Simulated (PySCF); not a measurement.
Several molecules and their computed UV-vis stick spectra, shuffled. Theory: TDDFT CAM-B3LYP/def2-SVPD, vertical, gas phase, core orbitals frozen in the response (PySCF 2.14.0, density-fitted response routines). Geometries: GFN2-xTB; one conformer of each isolated species. Triplets are in the Tamm–Dancoff approximation. Ions are computed without counter-ions or solvent.

A. `C[P@H+]1C(F)=C1[SiH3]`
B. `C=C1C(F)=CC(=O)C=C1F`
C. `CC(C)P(C)N`
D. `O=C(F)c1cccc(F)c1`

Lowest singlet levels (six at most, fewer where fewer were computed) with oscillator strengths:

1. 5.41 eV (f 0.028); 5.94 eV (f 0.085); 6.22 eV (f 0.049); 6.91 eV (f 0.070); 7.04 eV (f 0.104); 7.24 eV (f 0.073); T1 4.62 eV
2. 3.48 eV (f 0.000); 4.27 eV (f 0.003); 4.83 eV (f 0.643); 6.41 eV (f 0.012); 6.52 eV (f 0.000); 6.78 eV (f 0.000); T1 2.44 eV
3. 6.21 eV (f 0.002); 6.41 eV (f 0.002); 6.89 eV (f 0.198); 7.25 eV (f 0.115); 7.51 eV (f 0.008); 7.88 eV (f 0.028); T1 4.83 eV
4. 4.92 eV (f 0.049); 5.40 eV (f 0.000); 5.63 eV (f 0.190); 6.74 eV (f 0.454); 6.98 eV (f 0.389); 7.41 eV (f 0.001); T1 3.72 eV

**Question.** Match each spectrum to its molecule.

**Answer.** 1 = C, 2 = B, 3 = A, 4 = D.
- A: S1 at 6.21 eV, HOMO→LUMO (55%), HOMO-1→LUMO+1 (20%), HOMO-1→LUMO (10%); Löwdin shares by element: HOMO carbon 47% or more, silicon 12%, fluorine 11% (atoms not listed hold the other 31%); LUMO phosphorus 36%, carbon 32% or more, hydrogen 9% or more (atoms not listed hold the other 22%); HOMO -14.71 and LUMO -4.71 eV.
- B: S1 at 3.48 eV, HOMO-1→LUMO (91%), HOMO-1→LUMO+3 (8%); Löwdin shares by element: HOMO carbon 44% or more, oxygen 18% (atoms not listed hold the other 38%); LUMO carbon 46% or more, oxygen 14% (atoms not listed hold the other 40%); HOMO -9.01 and LUMO -2.16 eV; point group C2v, 3 of its 6 listed states under f = 0.0005.
- C: S1 at 5.41 eV, HOMO→LUMO (72%), HOMO→LUMO+1 (16%); Löwdin shares by element: HOMO phosphorus 47%, nitrogen 26%, carbon 17% or more; LUMO hydrogen 28% or more, nitrogen 12%, phosphorus 11% (atoms not listed hold the other 49%); HOMO -7.18 and LUMO 1.40 eV.
- D: S1 at 4.92 eV, HOMO→LUMO (80%), HOMO-1→LUMO+1 (10%); Löwdin shares by element: HOMO carbon 54% or more, fluorine 11% or more (atoms not listed hold the other 34%); LUMO carbon 45% or more, oxygen 14% (atoms not listed hold the other 41%); HOMO -9.22 and LUMO -1.27 eV; point group Cs, 1 of its 6 listed states under f = 0.0005.

Time and hardware: 4 timed runs behind this (TDDFT CAM-B3LYP/def2-SVPD; inputs of 13 to 18 atoms) took 36 s to 2.8 min of wall time each, on one thread of Arm Neoverse V2 (where recorded). Some hosts were shared with other jobs, which can slow a run.
